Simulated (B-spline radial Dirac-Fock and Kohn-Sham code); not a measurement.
The computed values come from a radial B-spline solver: Dirac-Fock ΔSCF + Breit + QED. Free atoms and ions in their tabulated ground configurations, energies from the vacuum level.

Q: Order these levels by binding energy, lowest first.
A. Pt⁴⁺ 2p1/2
B. Db⁺ 3p1/2
C. Tl³⁺ 2s
D. Co 1s
E. Rn⁴⁺ 2p1/2
F. Au⁶⁺ 2p1/2

A: D (7722.5 eV), B (8003.1 eV), A (13337.1 eV), F (13837.1 eV), C (15390.7 eV), E (17383.3 eV).
